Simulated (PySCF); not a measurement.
Members of one series of related molecules.

All values: PBE0/pcSseg-1 (PySCF) at GFN2-xTB geometries, gas phase, one conformer each.

Question: Rank by the highest IAO charge on any atom, highest value first.
A. `C1[Si@H](CN([Si@@H]1CC)C)Cl`
B. `CN1C[Si@@H](Cl)C[SiH2]1`
C. `CN[Si@@H]1C[Si@@H](Cl)CN1C`
D. `CN1C[Si@@H](Cl)C[Si@@H]1CC#N`
E. `CN1C[Si@@H](Cl)C[Si@H]1N`

Answer: C (+1.136 e), E (+1.120 e), D (+1.053 e), A (+1.024 e), B (+0.944 e).

Question: Rank by dipole moment, lowest first.
A. `[CH3:1][NH:2][Si@@H:3]1[CH2:4][Si@@H:5]([Cl:6])[CH2:7][N:8]1[CH3:9]` with C1–N2–Si3–C4 -70°, N2–Si3–C4–Si5 -120°, Si3–C4–Si5–Cl6 -122°, C4–Si5–C7–N8 20°, Si5–C7–N8–C9 177°
B. `[CH3:1][N:2]1[CH2:3][Si@@H:4]([Cl:5])[CH2:6][Si@H:7]1[C:8]#[N:9]` with C1–N2–C3–Si4 -178°, N2–C3–Si4–Cl5 -125°, C3–Si4–C6–Si7 14°, Si4–C6–Si7–C8 -133°
C. `[CH3:1][N:2]1[CH2:3][Si@@H:4]([Cl:5])[CH2:6][Si@H:7]1[CH3:8]` with C1–N2–C3–Si4 180°, N2–C3–Si4–Cl5 -119°, C3–Si4–C6–Si7 13°, Si4–C6–Si7–C8 -138°
D. `[CH3:1][N:2]1[CH2:3][Si@@H:4]([Cl:5])[CH2:6][Si@H:7]1[NH2:8]` with C6–Si7–N8–H 50° and -170°, C1–N2–C3–Si4 -177°, N2–C3–Si4–Cl5 -123°, C3–Si4–C6–Si7 15°, Si4–C6–Si7–N8 -143°
E. `[CH:1]#[C:2][Si@@H:3]1[CH2:4][Si@H:5]([Cl:6])[CH2:7][N:8]1[CH3:9]` with C2–Si3–C4–Si5 -112°, Si3–C4–Si5–Cl6 117°, C4–Si5–C7–N8 -11°, Si5–C7–N8–C9 -178°
F. `[CH3:1][N:2]1[CH2:3][Si@@H:4]([Cl:5])[CH2:6][Si@@H:7]1[CH2:8][C:9]#[N:10]` with C6–Si7–C8–C9 176°, C1–N2–C3–Si4 -177°, N2–C3–Si4–Cl5 -121°, C3–Si4–C6–Si7 -12°, Si4–C6–Si7–C8 138°

Answer: E (1.37 D), C (1.74 D), D (2.22 D), A (2.68 D), F (3.61 D), B (3.95 D).

Question: Rank by the lowest IAO charge on any atom, lowest value first.
A. `CN[Si@@H]1C[Si@@H](Cl)CN1C`
B. `CN1C[Si@@H](Cl)C[Si@H]1C`
C. `CN1C[Si@@H](Cl)C[Si@H]1N[SiH3]`

Answer: C (-0.945 e), A (-0.873 e), B (-0.857 e).

All values together:

```tsv
SMILES	change	formula	μ (D)	HOMO (eV)	LUMO (eV)	lowest IAO charge (e)	highest IAO charge (e)	lowest Hirshfeld charge (e)	highest Hirshfeld charge (e)
CN1C[Si@@H](Cl)C[SiH2]1	parent	C3H10ClNSi2	1.55	-6.40	0.44	-0.855 (C)	+0.944 (Si)	-0.256 (C)	+0.376 (Si)
CN1C[Si@@H](Cl)C[Si@@H]1CC#N	H on Si replaced by CH2CN	C5H11ClN2Si2	3.61	-6.77	0.30	-0.858 (C)	+1.053 (Si)	-0.258 (C)	+0.404 (Si)
CC[Si@@H]1C[Si@@H](Cl)CN1C	H on Si replaced by C2H5	C5H14ClNSi2	2.10	-6.34	0.64	-0.857 (C)	+1.024 (Si)	-0.258 (C)	+0.386 (Si)
CN1C[Si@@H](Cl)C[Si@H]1C#N	H on Si replaced by CN	C4H9ClN2Si2	3.95	-6.95	-0.71	-0.852 (C)	+1.025 (Si)	-0.250 (C)	+0.424 (Si)
CN1C[Si@@H](Cl)C[Si@H]1N[SiH3]	H on Si replaced by NHSiH3	C3H13ClN2Si3	1.34	-6.51	0.28	-0.945 (N)	+1.127 (Si)	-0.330 (N)	+0.408 (Si)
CN1C[Si@@H](Cl)C[Si@H]1N	H on Si replaced by NH2	C3H11ClN2Si2	2.22	-6.30	0.53	-0.864 (C)	+1.120 (Si)	-0.319 (N)	+0.401 (Si)
C#C[Si@@H]1C[Si@H](Cl)CN1C	H on Si replaced by ethynyl	C5H10ClNSi2	1.37	-6.55	-0.18	-0.855 (C)	+1.035 (Si)	-0.254 (C)	+0.400 (Si)
CN[Si@@H]1C[Si@@H](Cl)CN1C	H on Si replaced by NHCH3	C4H13ClN2Si2	2.68	-6.36	0.66	-0.873 (C)	+1.136 (Si)	-0.261 (C)	+0.401 (Si)
CN1C[Si@@H](Cl)C[Si@H]1C	H on Si replaced by CH3	C4H12ClNSi2	1.74	-6.31	0.45	-0.857 (C)	+1.035 (Si)	-0.259 (C)	+0.391 (Si)
```

Conformers: `[CH3:1][N:2]1[CH2:3][Si@@H:4]([Cl:5])[CH2:6][SiH2:7]1` with C1–N2–C3–Si4 -177°, N2–C3–Si4–Cl5 -127°, C3–Si4–C6–Si7 -4°, Si4–C6–Si7–N2 14°; `[CH3:1][N:2]1[CH2:3][Si@@H:4]([Cl:5])[CH2:6][Si@@H:7]1[CH2:8][C:9]#[N:10]` with C6–Si7–C8–C9 176°, C1–N2–C3–Si4 -177°, N2–C3–Si4–Cl5 -121°, C3–Si4–C6–Si7 -12°, Si4–C6–Si7–C8 138°; `[CH3:1][CH2:2][Si@@H:3]1[CH2:4][Si@@H:5]([Cl:6])[CH2:7][N:8]1[CH3:9]` with C1–C2–Si3–C4 -64°, C2–Si3–C4–Si5 -132°, Si3–C4–Si5–Cl6 -115°, C4–Si5–C7–N8 15°, Si5–C7–N8–C9 175°; `[CH3:1][N:2]1[CH2:3][Si@@H:4]([Cl:5])[CH2:6][Si@H:7]1[C:8]#[N:9]` with C1–N2–C3–Si4 -178°, N2–C3–Si4–Cl5 -125°, C3–Si4–C6–Si7 14°, Si4–C6–Si7–C8 -133°; `[CH3:1][N:2]1[CH2:3][Si@@H:4]([Cl:5])[CH2:6][Si@H:7]1[NH:8][SiH3:9]` with C6–Si7–N8–Si9 -71°, C1–N2–C3–Si4 180°, N2–C3–Si4–Cl5 -109°, C3–Si4–C6–Si7 3°, Si4–C6–Si7–N8 -128°; `[CH3:1][N:2]1[CH2:3][Si@@H:4]([Cl:5])[CH2:6][Si@H:7]1[NH2:8]` with C6–Si7–N8–H 50° and -170°, C1–N2–C3–Si4 -177°, N2–C3–Si4–Cl5 -123°, C3–Si4–C6–Si7 15°, Si4–C6–Si7–N8 -143°; `[CH:1]#[C:2][Si@@H:3]1[CH2:4][Si@H:5]([Cl:6])[CH2:7][N:8]1[CH3:9]` with C2–Si3–C4–Si5 -112°, Si3–C4–Si5–Cl6 117°, C4–Si5–C7–N8 -11°, Si5–C7–N8–C9 -178°; `[CH3:1][NH:2][Si@@H:3]1[CH2:4][Si@@H:5]([Cl:6])[CH2:7][N:8]1[CH3:9]` with C1–N2–Si3–C4 -70°, N2–Si3–C4–Si5 -120°, Si3–C4–Si5–Cl6 -122°, C4–Si5–C7–N8 20°, Si5–C7–N8–C9 177°; `[CH3:1][N:2]1[CH2:3][Si@@H:4]([Cl:5])[CH2:6][Si@H:7]1[CH3:8]` with C1–N2–C3–Si4 180°, N2–C3–Si4–Cl5 -119°, C3–Si4–C6–Si7 13°, Si4–C6–Si7–C8 -138°.

Q: Give the shifts from the parent, `CN1C[Si@@H](Cl)C[SiH2]1`.

A: 
```json
{"SMILES": "CN1C[Si@@H](Cl)C[Si@@H]1CC#N", "change in μ (D)": "+2.06", "change in HOMO (eV)": "-0.37", "change in LUMO (eV)": "-0.14"}
{"SMILES": "CC[Si@@H]1C[Si@@H](Cl)CN1C", "change in μ (D)": "+0.55", "change in HOMO (eV)": "+0.06", "change in LUMO (eV)": "+0.20"}
{"SMILES": "CN1C[Si@@H](Cl)C[Si@H]1C#N", "change in μ (D)": "+2.40", "change in HOMO (eV)": "-0.55", "change in LUMO (eV)": "-1.15"}
{"SMILES": "CN1C[Si@@H](Cl)C[Si@H]1N[SiH3]", "change in μ (D)": "-0.21", "change in HOMO (eV)": "-0.11", "change in LUMO (eV)": "-0.16"}
{"SMILES": "CN1C[Si@@H](Cl)C[Si@H]1N", "change in μ (D)": "+0.67", "change in HOMO (eV)": "+0.10", "change in LUMO (eV)": "+0.09"}
{"SMILES": "C#C[Si@@H]1C[Si@H](Cl)CN1C", "change in μ (D)": "-0.18", "change in HOMO (eV)": "-0.15", "change in LUMO (eV)": "-0.62"}
{"SMILES": "CN[Si@@H]1C[Si@@H](Cl)CN1C", "change in μ (D)": "+1.13", "change in HOMO (eV)": "+0.04", "change in LUMO (eV)": "+0.22"}
{"SMILES": "CN1C[Si@@H](Cl)C[Si@H]1C", "change in μ (D)": "+0.19", "change in HOMO (eV)": "+0.09", "change in LUMO (eV)": "+0.01"}
```

Cost: 9 timed runs behind this (PBE0/pcSseg-1 NMR shielding; inputs of 17 to 23 atoms) took 33 to 88 s of wall time each (median 68 s), on one thread of Arm Neoverse V1. The hosts were shared with other jobs.
